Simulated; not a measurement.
A made-up structure of CH4BNSi, closed shell:

```
8
angstrom
Si -0.5972 1.0713 -0.5536
C 0.3208 -0.3712 0.2036
N 1.5894 -0.6146 0.4511
B 0.6736 -1.6378 0.8203
H -1.3373 0.5530 -1.7302
H 2.4756 -0.1132 0.5129
H 0.3431 2.1455 -0.9543
H 0.5645 -2.7103 1.2985
```

It is relaxed with PBE-D4/def2-SVP and then PBE0-D4/def2-TZVP. Atoms count as bonded within 1.22 times the sum of their covalent radii (H–H: 0.88 Å). The end point is not checked to be a true minimum.

Q: Does its bonding change? (Judge from chemistry; the calculation decides.)

A: By the calculation: No: no bond forms or breaks.

Where it ends: The first stage lowers the energy by 0.66 eV in 10 steps. It ends as CH₄BNSi ([SiH2][C]1[BH][NH]1):
```tsv
atom	x (Å)	y (Å)	z (Å)
Si1	-0.4642	1.0056	-0.6518
C2	0.4596	-0.3099	0.0008
N3	1.6455	-0.6165	0.6782
B4	0.7109	-1.6112	0.7300
H5	-1.6241	0.5610	-1.4540
H6	2.5222	-0.1501	0.8371
H7	0.3020	2.1387	-1.2273
H8	0.4808	-2.6948	1.1353
```

Labels in which every atom is bracketed show which atoms are joined, not bond orders.

For scale, one of the runs: PBE0-D4/def2-TZVP relaxation, 154 basis functions, launched by `dft run in.yaml --threads 2 --pin off --events-out ev --progress --plain --max-ram 4352MiB`. Hardware: 2 CPU threads of an Arm Neoverse V2, shared host. Wall time about 33 s.
